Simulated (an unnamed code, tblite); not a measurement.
Cost and result up the ladder for `CCC(CC(C)C(=O)OC)C(=O)OC` (32 atoms). Charge 0, multiplicity 1. Geometry: PBE-D4/def2-SVP.

The unnamed code on 6 threads of Intel Xeon on a shared host; xTB runs through tblite. Times are rough, summed over both states, and most runs start from the orbitals of an earlier one. PBE0-D4/def2-SVP serves as the yardstick here, not as an exact answer. The other state is a doublet.

The xTB rows come from tblite. HOMO above LUMO, or a gap near zero within one spin, warns that the state may not be the lowest or that an electron is smeared out.

Raw xTB energies of ions are shifted by several eV.

```json
{"level": "GFN2-xTB", "functions": "74"}
{"level": "GFN1-xTB", "functions": "92"}
{"level": "PBE-D4/def2-SVP", "functions": "286", "wall time": "36 s"}
{"level": "PBE0-D4/def2-SVP", "functions": "286", "wall time": "64 s"}
```

(1) Estimate what each level gives for the vertical IE (eV).

## Answers

(1) 
```tsv
level	vertical IE (eV)	difference from PBE0-D4/def2-SVP (eV)	remarks
GFN2-xTB	13.48	4.05	–
GFN1-xTB	14.79	5.36	–
PBE-D4/def2-SVP	8.62	-0.81	gap within one spin near zero (+1 doublet)
PBE0-D4/def2-SVP	9.43	0.00	–
```
